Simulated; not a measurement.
# Ligand exchange: C5H10 + C3H9AlO → C5H10O + C3H9Al

Gas-phase species: C5H10 (cyclopentane) `C1CCCC1`, singlet; C3H9AlO `C[CH2][Al]([CH3])[OH]`, singlet; C5H10O (cyclopentanol) `OC1CCCC1`, singlet; C3H9Al `C[CH2][AlH][CH3]`, singlet. The partners trade H for OH: C–H and Al–OH bonds give way to C–OH and Al–H.

Shapes, held fixed at every level: PBE0-D4/def2-TZVP. Flexible molecules stand in one conformer, not always the lowest. Programs: an electronic-structure code. Electronic energies: no zero-point or thermal term.

Q: Estimate ΔE of this reaction.

A: The highest level, CCSD(T)/CBS estimate, gives ΔE = +220.9 kJ/mol; the levels span +207.0 to +220.9. The column of differences is taken from that level and isn't an error. No measured value is set beside it here. The CBS estimate extrapolates MP2 from def2-TZVPP and def2-QZVPP and adds CCSD(T) − MP2 in the triple-zeta set, cores frozen.

```
               level                    kind  ΔE (kJ/mol)  less CCSD(T)/CBS estimate
       HF/def2-TZVPP            Hartree–Fock       +218.3                       -2.6
   PBE-D4/def2-TZVPP                     GGA       +209.0                      -11.9
 BHLYP-D4/def2-TZVPP           global hybrid       +220.4                       -0.5
  PBE0-D4/def2-TZVPP           global hybrid       +211.3                       -9.6
  wB97X-V/def2-TZVPP  range-separated hybrid       +210.8                      -10.1
       CCSD/def2-SVP   coupled cluster or CI       +207.0                      -13.9
  CCSD(T)/def2-TZVPP   coupled cluster or CI       +218.4                       -2.5
CCSD(T)/CBS estimate   coupled cluster or CI       +220.9                        0.0
```

Cost: 31 timed runs behind this (inputs of 13 to 16 atoms) took 1.8 s to 12 min of wall time each (median 5.5 s), on 2 to 4 threads of various AMD EPYC, Arm Neoverse and Intel Xeon processors (where recorded), plus one NVIDIA H100 GPU for 8 of the runs. Some hosts and some GPUs were shared, and the program was a development build.
